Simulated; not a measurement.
Task: The mean radii <r> (bohr) of the occupied orbitals of an atom or ion are listed with their occupations. Calculated with a radial shooting solver on a logarithmic mesh with Libxc functionals: non-relativistic Kohn-Sham, TPSS, spin-polarised, spherical densities, point nucleus; meta-GGA in the generalised Kohn-Sham scheme.

orbital  occ.      <r>
1s down     1  0.01591
1s up       1  0.01591
2s up       1  0.06647
2s down     1  0.06646
2p up       3  0.05604
2p down     3  0.05603
3s up       1   0.1628
3s down     1   0.1626
3p up       3   0.1541
3p down     3   0.1540
3d up       5   0.1332
3d down     5   0.1332
4s up       1   0.3176
4s down     1   0.3182
4p up       3   0.3129
4p down     3   0.3135
4d up       5   0.2996

Name the element and its charge. Open shells, if any, are filled with parallel spins first.

Result: Z = 95, americium, charge +54: Am54+ in [Kr] 4d5. The 1s radius gives Z: for a bare nucleus <r> = 1.5/Z, 0.01579 bohr for Z = 95, and screening makes it slightly larger (0.01591 here). The occupations add up to 41, and the charge is Z minus that.

The run behind this needed 0.14 s (wall time) on one thread (processor not recorded).
